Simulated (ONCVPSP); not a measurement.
**PBE ONCV dataset for Cd, fully relativistic all-electron reference.**

ONCVPSP 4.0.1 was run on this input:

```
# ATOM AND REFERENCE CONFIGURATION
# atsym  z   nc   nv     iexc    psfile
  Cd 48.00    6    4        4      upf
#
#   n    l    f
    1    0    2.00
    2    0    2.00
    2    1    6.00
    3    0    2.00
    3    1    6.00
    3    2   10.00
    4    0    2.00
    4    1    6.00
    4    2   10.00
    5    0    2.00
#
# PSEUDOPOTENTIAL AND OPTIMIZATION
# lmax
    2
#
#   l,   rc,      ep,       ncon, nbas, qcut
    0    1.20    0.00    4    8   10.60
    1    0.40    0.00    3    8   22.70
    2    1.25    0.00    3    8    8.20
#
# LOCAL POTENTIAL
# lloc, lpopt,  rc(5),   dvloc0
    4    2    0.30    4.00
#
# VANDERBILT-KLEINMAN-BYLANDER PROJECTORs
# l, nproj, debl
    0    2    3.10
    1    2    0.40
    2    1    1.60
#
# MODEL CORE CHARGE
# icmod, fcfact, rcfact
    3    4.25    1.05
#
# LOG DERIVATIVE ANALYSIS
# epsh1, epsh2, depsh
   -5.00    5.00    0.04
#
# OUTPUT GRID
# rlmax, drl
    6.00    0.01
#
# TEST CONFIGURATIONS
# ncnf
    4
# nvcnf
#   n    l    f
    4
    4    0    2.00
    4    1    6.00
    4    2   10.00
    5    0    1.00
#
    4
    4    0    2.00
    4    1    6.00
    4    2   10.00
    5    0    0.00
#
    4
    4    0    2.00
    4    1    6.00
    4    2    9.00
    5    0    0.00
#
    5
    4    0    2.00
    4    1    6.00
    4    2   10.00
    5    0    1.00
    5    1    1.00
#
```

Command:

```bash
oncvpspr.x < Cd.dat > Cd.out
```

The program printed (shortened: citation, most of the input echo, consistency checks and plot data are left out):

```
[... start of the log left out ...]
         0.00100     0.02721       31.65
         0.00010     0.00272       81.85
         0.00001     0.00027      205.75

Calculating optimized projector #   1

 for l=   2

    Fraction of norm inside rc  0.566972
    Optimizing pswf for qcut=   8.20 a_B^-1,  ecut=  33.59 Ha
    Residual kinetic energy error=  5.71D-04 Ha

    Energy error per electron        Cutoff
         Ha          eV             Ha
         0.01000     0.27211       25.87
         0.00100     0.02721       31.98
         0.00010     0.00272      101.66
         0.00001     0.00027      211.08

Construct Vanderbilt / Kleinmman-Bylander projectors

B matrix Hermiticity error, ll=  0  kap= -1
   1   2    5.1169D-04

  Orthonormal projector coefficients  3.8646E+01  2.6660E+00

B matrix Hermiticity error, ll=  1  kap= -2
   1   2    2.9996D-04

  Orthonormal projector coefficients  8.6637E+01  2.7037E+01

B matrix Hermiticity error, ll=  1  kap=  1
   1   2    3.3317D-04

  Orthonormal projector coefficients  6.6843E+01  2.3354E+01
oncvpsp_r: lschvkbb convergence ERROR, n= 2  l= 1
```

The run stopped because the bound-state solver with the separable projectors failed.

The run took about 4.2 s on one core of a shared server CPU.
